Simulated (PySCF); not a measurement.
A PySCF script (with the pyscf-properties extension) for the NMR shieldings of SMILES COC(=O)C#[C][GeH2][CH2]CCl, C$_{6}$H$_{9}$ClGeO$_{2}$, on a GFN2-xTB geometry:

```python
import basis_set_exchange as bse
import numpy as np
from pyscf import gto, dft
from pyscf.prop import nmr

atoms = """
C     4.859052   -0.554538   -0.188780
O     3.568432   -0.010644    0.040013
C     2.523325   -0.729809   -0.388579
O     2.596778   -1.797190   -0.942003
C     1.282229   -0.058532   -0.089198
C     0.208683    0.450140    0.129977
Ge   -1.514929    1.205055    0.457038
C    -2.840835   -0.229460    0.087993
C    -4.129674    0.061719    0.824938
Cl   -4.478842    1.797198    0.664371
H     4.804415   -1.643336   -0.256183
H     5.483582   -0.250813    0.649074
H     5.265136   -0.155799   -1.120927
H    -1.619765    2.386234   -0.453578
H    -1.520497    1.634208    1.892748
H    -3.023661   -0.267183   -0.987210
H    -2.456952   -1.207041    0.383571
H    -4.032474   -0.134469    1.892434
H    -4.983806   -0.486490    0.427167
"""
names = dict.fromkeys(["C", "O", "Ge", "Cl", "H"], "pcSseg-1")
basis = {el: gto.basis.parse(bse.get_basis(n, elements=[el], fmt="nwchem")) for el, n in names.items()}
mol = gto.M(atom=atoms, basis=basis, charge=0, verbose=0)
mf = dft.RKS(mol, xc="PBE0")
mf.grids.level = 2
mf.grids.alignment = dft.numint.BLKSIZE   # the property module wants whole blocks of grid points
mf.conv_tol = 1e-9
mf.kernel()

calc = nmr.RKS(mf)   # GIAO
C = mf.mo_coeff
Co = C[:, mf.mo_occ > 0]
resp = mf.gen_response(singlet=True, hermi=2)
def vind(x):   # induced exchange potential for any number of trial vectors
    d = np.einsum("pi,xij,qj->xpq", C, 2 * x.reshape(-1, C.shape[1], Co.shape[1]), Co, optimize=True)
    return np.einsum("xpq,pi,qj->xij", resp(d - d.transpose(0, 2, 1)), C, Co, optimize=True).ravel()
mo1, _ = nmr.rhf.solve_mo1(calc, with_cphf=vind)
sigma = calc.kernel(mo1)
for i, s in enumerate(sigma):   # ppm
    print("%2d %-2s %9.2f" % (i, mol.atom_pure_symbol(i), np.trace(s) / 3))
```

Q: What does it print?

A: 
```
 0 C     135.51
 1 O     139.93
 2 C      27.92
 3 O    -108.64
 4 C      81.85
 5 C      90.01
 6 Ge   1539.42
 7 C     161.45
 8 C     137.92
 9 Cl    819.48
10 H      26.68
11 H      28.13
12 H      28.27
13 H      27.07
14 H      27.30
15 H      29.40
16 H      30.07
17 H      27.95
18 H      27.76
```

These numbers come from an equivalent density-fitted implementation of the same equations, which agrees with the script to about 0.01 ppm for H and up to a few tenths of a ppm for heavy atoms, so last digits may differ.

Relativistic effects, spin–orbit coupling among them, are left out; they matter for Ge and for the light atoms bonded to it.

Size and cost of the density-fitted run: 246 basis functions, 120 s wall time on 1 thread of an Arm Neoverse N1, shared host; peak memory 1.1 GiB.
